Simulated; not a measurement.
Reactions of CH6AlClSi, SMILES `C[SiH]([AlH2])Cl`.

Calculated with an electronic-structure code (gas phase, PBE0-D4/def2-TZVP geometries, no zero-point term in ΔE). CCSD(T)/CBS adds triple-zeta CCSD(T) − MP2 to the extrapolated MP2 energy (def2 sets, frozen cores). This one scheme is used for every species. DFT in def2-TZVPP. Triplets are unrestricted, without spin–orbit coupling. One conformer a species, not always the lowest. Close contacts that the SMILES don't draw, and that count in the energies: H···Al 2.00 Å in `C[SiH]([AlH2])N[SiH3]`.

```json
{"reaction": "`C[SiH]([AlH2])Cl` → `[AlH2][SiH2]Cl` + `[CH2]` (triplet)", "ωB97X-V (kJ/mol)": "489"}
{"reaction": "`C[SiH]([AlH2])Cl` → `[CH3][AlH2]` + `[SiH]Cl`", "ωB97X-V (kJ/mol)": "208"}
{"reaction": "`C[SiH]([AlH2])Cl` + H₂ → `[AlH2][SiH2]Cl` + CH₄", "ωB97X-V (kJ/mol)": "-25"}
{"reaction": "`C[SiH]([AlH2])Cl` + `N[SiH3]` → `C[SiH]([AlH2])N[SiH3]` + HCl", "ωB97X-V (kJ/mol)": "31"}
{"reaction": "`C[SiH]([AlH2])Cl` → `[AlH3]` + `C[Si]Cl`", "ωB97X-V (kJ/mol)": "197"}
{"reaction": "`C[SiH]([AlH2])Cl` + `N=CS` → `[AlH2]/[N]=C\\S` + `C[SiH2]Cl`", "ωB97X-V (kJ/mol)": "-96"}
{"reaction": "`C[SiH]([AlH2])Cl` + NH₃ → `C[SiH](N)Cl` + `[AlH3]`", "ωB97X-V (kJ/mol)": "-70"}
{"reaction": "`C[SiH]([AlH2])Cl` + `NC[SiH2]N` → `NC[SiH2][NH][AlH2]` + `C[SiH2]Cl`", "ωB97X-V (kJ/mol)": "-110"}
{"reaction": "`C[SiH]([AlH2])Cl` + `C=C[SiH2]S` → `C=C[SiH2][S][AlH2]` + `C[SiH2]Cl`", "ωB97X-V (kJ/mol)": "-132"}
{"reaction": "`C[SiH]([AlH2])Cl` + `C#CO` → `C[SiH](Cl)C#CO` + `[AlH3]`", "ωB97X-V (kJ/mol)": "-55"}
```

Question: Give the CCSD(T)/CBS values in the same order. (Best estimate.)

Answer: the program gave: 480, 198, -23, 28, 188, -99, -68, -114, -136, -56 kJ/mol.

Largest T1 diagnostic: 0.015, for `[AlH2]/[N]=C\S`.

Wall-clock times of runs on species here (2 to 15 atoms): PBE0-D4/def2-TZVPP single point (23 runs), 0.05 to 5.5 s each on 2 to 4 threads, plus one NVIDIA H100 GPU for one of the runs; PBE0-D4/def2-TZVP relaxation (23 runs), 0.15 s to 3.1 min each on 2 to 4 threads, plus one NVIDIA H100 GPU for 2 of the runs. They ran on various AMD EPYC and Arm Neoverse processors (where recorded). Some hosts and some GPUs were shared, so the times are rough. The program was a development build.
